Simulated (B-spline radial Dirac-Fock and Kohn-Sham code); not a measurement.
## How the binding energies of Hs⁶⁴⁺ add up

System: the Hs⁶⁴⁺ ion, configuration 1s2 2s2 2p6 3s2 3p6 3d10 4s2 4p6 4d8 (predicted ground configuration); nuclear rms radius 5.9666 fm (A = 269).

The computed values come from a radial B-spline solver: Dirac-Fock (average of configuration) total-energy differences with a finite nucleus, the Breit interaction including its frequency dependence, and self-energy and vacuum-polarisation corrections. The model has no electron correlation. Energies are counted from the vacuum level. Subshells whose hole state is unreliable or did not converge are left out.

All terms are in eV, carry their sign (relaxation lowers the binding energy) and add up to the binding energy; ⟨r⟩ is the mean radius of the orbital in the initial state.

```
subshell  −ε (Koopmans)  relaxation    Breit      QED  binding energy  ⟨r⟩ (bohr)
      1s       178222.8      -84.10  -860.04  -460.89        176817.7       0.011
      2s        38777.4      -34.91  -119.96   -85.66         38536.9       0.043
   2p1/2        37738.2      -42.16  -198.12   -15.34         37482.6       0.034
   2p3/2        28894.9      -31.97   -90.55   -12.73         28759.6       0.047
      3s        13027.6      -10.23   -27.35   -20.01         12970.1       0.113
   3p1/2        12550.9      -11.75   -44.14    -4.20         12490.8       0.105
   3p3/2        10367.5       -8.54   -19.69    -3.91         10335.4       0.126
      4s         5933.6       -1.80    -8.94    -6.46          5916.4       0.231
   4p1/2         5707.4       -2.03   -14.00    -1.30          5690.0       0.226
   4p3/2         4987.9       -1.44    -6.05    -1.32          4979.1       0.258
      4d         4577.3       -1.58    -4.41     0.13          4571.5       0.254
```

For the deepest level, K (1s), the Breit terms make up -0.486 % of the binding energy, QED -0.261 % and orbital relaxation -0.048 %.

Spin-orbit splittings: 2p 8723.0 eV, 3p 2155.4 eV, 4p 710.9 eV.

Going to the tabulated ground configuration of the next ion removes an electron from N4,5 (4d), computed at 4571.5 eV. NIST lists 4516 ± 24 eV as the ionisation energy of this species (theoretical), -55.49 eV from the computed value. Where a p, d or f shell is open in either ion the computed value averages over both j values and all terms, while the table refers to the lowest levels; that difference holds spin-orbit splitting (largest in heavy or highly charged ions), term energies where several electrons share open shells, and correlation, and it can reach 10 % or more.
